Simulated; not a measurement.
Basis-set extrapolation for CH5BOS (`CSBO`) (PBE0-D4/def2-TZVP geometry, frozen core). Multiplicity 1, RHF reference.

```
                      def2-TZVPP   def2-QZVPP
                 HF  -538.002489  -538.020521
    MP2 correlation    -0.694958    -0.748056
CCSD(T) correlation    -0.762845      not run
```

Energies in hartree. Use E(X) = E(∞) + A·exp(−7.88·√X) for Hartree–Fock and E(X) = E(∞) + B·X^(−2.97) for correlation, with X = 3 and 4, and add CCSD(T) minus MP2 of the smaller set to the MP2 limit.

Task: What is the CCSD(T) energy at the basis-set limit?

Result: HF limit: -538.020521 + (-0.018032) × 0.13774 = -538.02300. MP2 limit: -0.748056 + (-0.053098) × 0.74074 = -0.78739. Higher-order term: -0.762845 − (-0.694958) = -0.06789. Total: -538.87828 hartree, 70.9 kcal/mol below CCSD(T)/def2-TZVPP.

Wall-clock times of runs on this molecule (9 atoms): PBE0-D4/def2-TZVPP single point, 2.4 s; PBE0-D4/def2-TZVP vibrational analysis, 1.7 min. They ran on 2 threads of Arm Neoverse V2. The hosts were shared with other jobs. The program was a development build.
